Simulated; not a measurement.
Task: Calculated with a radial shooting solver on a logarithmic mesh with Libxc functionals: non-relativistic Kohn-Sham, LDA (Slater exchange, Perdew-Wang correlation), spin-polarised, spherical densities, point nucleus; open shells are filled with parallel spins first (spin-orbit coupling, left out, can overturn this in heavy ions). Response by self-consistent Sternheimer equations with the Hartree and adiabatic LDA kernel. For heavy and open-shell atoms this level of theory can miss by tens of per cent. Estimate the static dipole polarisabilities of Er ([Xe] 4f12 6s2) and Sg+ ([Rn] 5f14 6d3 7s2) and the C6 coefficients of the three pairs.

Result: alpha = 176.3 and 65.69 bohr^3; C6 = 2712 (Er-Er), 1350 (Er-Sg+), 750.2 (Sg+-Sg+) hartree bohr^6.

Timing: of two timed runs behind this, the shorter took 1.5 s of wall time and the longer 4.7 s, on one thread (processor not recorded).
